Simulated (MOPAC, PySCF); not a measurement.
Isomers of CH7B2N. Isolated molecules, 0 K electronic values unless said otherwise. One relaxed conformer stands for each flexible species; it need not be the lowest. Strings in code marks are SMILES.

Quantity: electronic energy of isomers of CH7B2N relative to `BNBC` (B–N–B–C torsion 180°), in eV. Semi-empirical values (MOPAC) are differences of heats of formation.

Level 1: B3LYP/6-311+G** // B3LYP-D3(BJ)/def2-TZVP (PySCF)
Level 2: PBE/6-31G* // B3LYP-D3(BJ)/def2-TZVP (PySCF)
Level 3: HF/6-31G* // B3LYP-D3(BJ)/def2-TZVP (PySCF)
Level 4: PM7 // B3LYP-D3(BJ)/def2-TZVP (MOPAC)

```tsv
species	level 2	level 3	level 4
`BN(B)C`	0.74	0.75	0.47
`BBNC`	2.02	2.18	1.68
`BC(B)N`	3.24	3.51	3.13
`BBCN`	3.60	3.78	3.11
`BCBN`	1.03	1.18	0.89
```

Task: What does level 1 give for each, and how far do the other levels lie from it on average?

Result: 
- `BN(B)C`: 0.91
- `BBNC`: 2.11
- `BC(B)N`: 3.28
- `BBCN`: 3.61
- `BCBN`: 0.97
Mean absolute difference from level 1, which has limits of its own, over these rows (drawn at random from the members that have all these levels): level 2 0.074 eV, level 3 0.166 eV, level 4 0.322 eV.
